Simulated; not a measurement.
A run for the program: U-CCSD(T)/cc-pVTZ on BFH4O (SMILES BF.O), a point of a bond scan (R = 2.409 Å).

Input:
```yaml
crystal:
  periodic: [false, false, false]
  atoms:
    - {symbol: B, position_ang: [-0.69712148, 0.24214872, 0.15347662]}
    - {symbol: H, position_ang: [-0.93346097, 0.39114783, 1.32104340]}
    - {symbol: H, position_ang: [-1.54976694, -0.17853158, -0.57952617]}
    - {symbol: F, position_ang: [0.79723124, 1.86303089, -0.81694916]}
    - {symbol: O, position_ang: [0.34632678, -1.19622151, 0.24625223]}
    - {symbol: H, position_ang: [1.12413546, -0.97129229, 0.77640151]}
    - {symbol: H, position_ang: [0.66293638, -1.39759941, -0.64584812]}
basis:
  gaussian:
    orbitals: cc-pVTZ
correlation: {method: ccsd_t, electrons: outside_noble_gas}
scf: {omitted_lower_state_checks: [cluster_reference]}
magnetization: {spin_polarized: true, initial_magnetization: 0}
```

Output:

```
WARN dft: RAYON_NUM_THREADS=1 ignored (pool sized by the plan → 1); use --threads N
Functional definition: HF
these checks for a lower state are left out or cut short: cluster_reference
integrals: 0.53 GiB planned
854 factors; integrals over basis functions are off by at most 1.1e-3 eV
mean field: 0.38 GiB planned
mean field evaluation 1: about -5472.5784 eV, gradient 3.2e1 eV
mean field evaluation 2: about -5472.5797 eV, gradient 3.2e1 eV
mean field evaluation 4: about -5476.7735 eV, gradient 2.6e0 eV
mean field evaluation 8: about -5476.8386 eV, gradient 1.2e-1 eV
mean field evaluation 16: about -5476.7855 eV, gradient 3.7e-1 eV
mean field evaluation 32: about -5475.1498 eV, gradient 7.6e-5 eV
mean field -5476.83890289 eV, -201.2701173464 hartree, gradient 7.0e-6 eV, S^2 0.000000; 4 other end points of the search recorded, 0 dependent functions left out
3 core orbitals not correlated
reference -5476.83890289 eV, -201.2701173464 hartree; 10, 10 occupied and 133, 133 virtual orbitals, 854 factors
second order -17.42451551 eV of doubles, -0.00000000 eV of singles
coupled cluster: 1.46 GiB planned
cycle   1  -17.21981915 eV  change    2.0e-1 eV  update   1.4e-1
cycle   2  -17.65404627 eV  change   -4.3e-1 eV  update   6.5e-2
cycle   3  -17.84675602 eV  change   -1.9e-1 eV  update   3.7e-2
cycle   4  -17.85968789 eV  change   -1.3e-2 eV  update   1.6e-2
cycle   5  -17.84345958 eV  change    1.6e-2 eV  update   7.4e-3
cycle   6  -17.84463595 eV  change   -1.2e-3 eV  update   3.4e-3
cycle   7  -17.84689395 eV  change   -2.3e-3 eV  update   1.0e-3
cycle   8  -17.84677813 eV  change    1.2e-4 eV  update   6.1e-4
cycle   9  -17.84680623 eV  change   -2.8e-5 eV  update   2.4e-4
cycle  10  -17.84707205 eV  change   -2.7e-4 eV  update   1.2e-4
cycle  11  -17.84695150 eV  change    1.2e-4 eV  update   6.7e-5
cycle  12  -17.84690100 eV  change    5.0e-5 eV  update   2.8e-5
cycle  13  -17.84692449 eV  change   -2.3e-5 eV  update   1.3e-5
cycle  14  -17.84691580 eV  change    8.7e-6 eV  update   7.1e-6
perturbative correction -0.63899400 eV, -0.0234825962 hartree
Total energy: -5495.32481268 eV, -201.9494620011 hartree
Checks for a lower state left out: cluster_reference
```

Self-consistency was reached.

Cost: about 40 core-seconds (a rough figure).
